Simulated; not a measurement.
Rh3+, configuration [Ar] 3d10 4s1 4p6 4d6 5s1 (not the ground configuration). All-electron calculation, scalar-relativistic Kohn-Sham, RPBE, spin-unpolarised, spherical densities, finite nucleus; Fermi nuclear charge, rms radius 4.4945 fm. Program: a radial shooting solver on a logarithmic mesh with Libxc functionals.

Radial electron density D(r) = 4 pi r^2 rho(r):

r (bohr)  D(r) (e/bohr)
0.004534          13.43
0.005236          16.55
0.005999          19.98
0.006928          24.12
0.007938          28.49
0.009167          33.49
0.0105            38.43
0.01213           43.65
0.0139            48.27
0.01605           52.46
0.01839           55.39
0.02123           57.09
0.02433           57.20
0.0281            55.83
0.03219           53.56
0.03717           50.93
0.04259           49.23
0.04919           49.33
0.05635           51.87
0.06508           57.03
0.07456           63.19
0.08611           69.04
0.09865           71.79
0.1139            70.18
0.1305            64.50
0.1507            56.25
0.1727            49.60
0.1995            46.82
0.2285            48.90
0.2639            53.67
0.3024            56.50
0.3492            54.02
0.4001            45.83
0.462             33.74
0.5293            23.17
0.6113            16.19
0.7004            14.01
0.8088            14.37
0.9267            14.75
1.07              13.61
1.226             11.09
1.416             7.866
1.622             5.179
1.874             3.123
2.147             1.876
2.479             1.060
2.84             0.5841
3.28             0.2798
3.758            0.1206
4.34            0.03939
4.972           0.01047
5.742          0.001861
6.579         0.0002572

D(r) has 4 maxima, at r = 0.0230, 0.101, 0.307, 0.912 bohr, and minima at 0.0454, 0.199, 0.723 bohr, inside which lie 2.01, 11.12, 29.17 electrons.

Timing: the run behind this took 0.14 s of wall time on one thread (processor not recorded).
